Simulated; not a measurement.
Reaction (silylene formation by 1,1-elimination): `O[SiH2]/N=C/F` → `N=CF` + `O[SiH]`

Isolated molecules relaxed with PBE0-D4/def2-TZVP; ΔE leaves out vibrations. CCSD(T)/CBS is the MP2 limit (def2-TZVPP, def2-QZVPP) plus CCSD(T) − MP2 in def2-TZVPP, frozen cores. This one scheme is used for every species. Each species was taken in one conformer, which may not be the lowest.

`O[SiH2]/N=C/F`:

```xyz
9

O     1.627   -1.396    0.078
Si    0.844   -0.082   -0.503
N    -0.827   -0.158   -0.050
C    -1.455    0.683    0.598
F    -2.745    0.510    0.899
H     1.268   -2.259   -0.136
H     1.544    1.088    0.086
H     0.860   -0.024   -1.984
H    -1.117    1.639    1.012
```

`N=CF`:

Cartesian coordinates in Å:
```
N -0.579 -0.339 0.680
C 0.150 0.251 -0.134
F 0.333 1.563 -0.033
H -0.617 -1.332 0.470
H 0.712 -0.143 -0.983
```

`O[SiH]`:

Z-matrix (Å, degrees):
```
O
Si 1 1.657
H 1 0.961 2 114.2
H 2 1.532 1 94.4 3 180.0
```

| species | CCSD(T)/CBS(def2) energy (Eh) |
| --- | --- |
| `O[SiH2]/N=C/F` | -559.25505 |
| `N=CF` | -193.72220 |
| `O[SiH]` | -365.43832 |

Q: Work out ΔE.

A: ΔE = (-193.72220) + (-365.43832) − (-559.25505) = 0.09453 Eh = +59.3 kcal/mol.

Largest T1 diagnostic among the species: 0.016.

From r2SCAN to r2SCAN0 (25 % exact exchange), in def2-TZVPP and without D4, ΔE moves by +1.4 kcal/mol. The D4 term adds +2.8 kcal/mol with B3LYP and +1.5 kcal/mol with PBE0; it sums over pairs of atoms, weighted by their polarisabilities, and B3LYP, whose exchange is more repulsive, gets the larger term.

B3LYP here is the variant with VWN-RPA as its local correlation; programs differ in this.

Wall-clock times of runs on species here (4 to 9 atoms): PBE0-D4/def2-TZVPP single point (3 runs), 0.3 to 3.7 s each; PBE0-D4/def2-TZVP relaxation (3 runs), 2.1 to 36 s each; PBE0-D4/def2-TZVP vibrational analysis (3 runs), 6 s to 2.8 min each; CCSD(T)/def2-QZVPP single point (2 runs), 8.5 s to 5.7 min each. They ran on 2 to 4 threads of Arm Neoverse V1 or Arm Neoverse V2. The hosts were shared, and the program was a development build.
